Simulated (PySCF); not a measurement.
NICS in one family of compounds.

Probes without a nucleus sit at each ring's centroid and 1 Å off its mean plane on both sides; NICS is minus the shielding there, NICSzz its component along the normal. Level: GIAO PBE0/pcSseg-1 (PySCF, non-relativistic, gas phase) on the PBE0-D3(BJ)/def2-SVP geometries, one conformer each. Atom numbers follow the mapped SMILES.

Problem. Order these rings by mean NICS(1)zz, lowest (most negative) first (ppm).
A. ring C5–C6–N7–N8–N9 in `[CH3:1][Si:2]([CH3:3])([CH3:4])[c:5]1[cH:6][n:7][n:8][nH:9]1`
B. ring N3–N4–N5–C6–C7 in `[CH2:1]=[CH:2][n:3]1[n:4][n:5][cH:6][c:7]1[C:8]([CH3:9])=[O:10]`
C. ring C2–C3–N4–N5–N6 in `[CH3:1][c:2]1[cH:3][n:4][n:5][nH:6]1`

Solution. A (-35.8), C (-33.5), B (-29.3).

| SMILES | ring | NICS(0) | NICS(1) | NICS(1)zz | HOMA | rms pucker (Å) | ring atoms with four or more neighbours |
| --- | --- | --- | --- | --- | --- | --- | --- |
| C[Si](C)(C)c1cnn[nH]1 | 5-membered ring with 3 N; formal bonds all aromatic | -13.9 | -13.9 | -35.8 | 0.96 | 0.00 | 0 |
| Cc1cnn[nH]1 | 5-membered ring with 3 N; formal bonds all aromatic | -13.1 | -13.1 | -33.5 | 0.95 | 0.00 | 0 |
| C=Cn1nncc1C(C)=O | 5-membered ring with 3 N; formal bonds all aromatic | -11.2 | -12.3 | -29.3 | 0.95 | 0.00 | 0 |

NICS(0) gives the same order. The isotropic NICS(1) gives the same order. HOMA uses Krygowski's 1993 parameters. NICS(1) and NICS(1)zz are means over the two faces.

Timing: 3 timed runs behind this (PBE0/pcSseg-1 NMR shielding; inputs of 11 to 20 atoms) needed 14 to 45 s of wall time each, on one thread of Arm Neoverse V1 or Arm Neoverse V2. The hosts were shared with other jobs, which can slow a run.
